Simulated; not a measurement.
Reactions of CH6AlClOSi (`[CH3][Al]([Cl])[O][SiH3]`).

Computed with an electronic-structure code on PBE0-D4/def2-TZVP structures; ΔE is electronic, products minus reactants. CCSD(T)/CBS adds triple-zeta CCSD(T) − MP2 to the extrapolated MP2 energy (def2 sets, frozen cores). This one scheme is used for every species. Functionals use def2-TZVPP. Elements past krypton have def2 core potentials. For Ga, I outer-core shells are correlated without core-valence functions, which leaves a few kJ/mol of doubt a bond. Scalar relativity is left out up to krypton. One conformer a species, not always the lowest.

```json
{"reaction": "`[CH3][Al]([Cl])[O][SiH3]` + `C[SiH3]` → `C[SiH2][Al]([CH3])[Cl]` + `O[SiH3]`", "B2PLYP (kJ/mol)": "173", "CCSD/CBS(def2) (kJ/mol)": "170", "r2SCAN-D4 (kJ/mol)": "164", "MP2/CBS(def2) (kJ/mol)": "174"}
{"reaction": "`[CH3][Al]([Cl])[O][SiH3]` + HI → `[CH3][Al]([Cl])[I]` + `O[SiH3]`", "B2PLYP (kJ/mol)": "14", "CCSD/CBS(def2) (kJ/mol)": "9", "r2SCAN-D4 (kJ/mol)": "9", "MP2/CBS(def2) (kJ/mol)": "-2"}
{"reaction": "`[CH3][Al]([Cl])[O][SiH3]` + `[GaH3]` → `[CH3][Al]([Cl])[GaH2]` + `O[SiH3]`", "B2PLYP (kJ/mol)": "144", "CCSD/CBS(def2) (kJ/mol)": "140", "r2SCAN-D4 (kJ/mol)": "140", "MP2/CBS(def2) (kJ/mol)": "145"}
{"reaction": "`[CH3][Al]([Cl])[O][SiH3]` + `CNCS` → `C[NH][Al]([CH3])[Cl]` + `[SiH3]OCS`", "B2PLYP (kJ/mol)": "93", "CCSD/CBS(def2) (kJ/mol)": "97", "r2SCAN-D4 (kJ/mol)": "90", "MP2/CBS(def2) (kJ/mol)": "98"}
{"reaction": "`[CH3][Al]([Cl])[O][SiH3]` + HCl → `[CH3][Al]([Cl])[Cl]` + `O[SiH3]`", "B2PLYP (kJ/mol)": "1", "CCSD/CBS(def2) (kJ/mol)": "0", "r2SCAN-D4 (kJ/mol)": "-3", "MP2/CBS(def2) (kJ/mol)": "-3"}
```

Problem. Give the CCSD(T)/CBS values in the same order. (An estimate is asked.)

Solution. The calculation gave: 166, 7, 137, 95, 0 kJ/mol.

Largest T1 diagnostic: 0.013, for `[GaH3]`.

Wall times of runs on species here (2 to 13 atoms): PBE0-D4/def2-TZVPP single point (13 runs), 0.2 to 5.5 s each on 2 to 4 threads; PBE0-D4/def2-TZVP vibrational analysis (12 runs), 1.5 s to 3.7 min each on 2 to 4 threads, plus one NVIDIA H100 GPU for one of the runs. They ran on various AMD EPYC, Arm Neoverse and Intel Xeon processors (where recorded). Some hosts and some GPUs were shared, so the times are rough. The program was a development build.
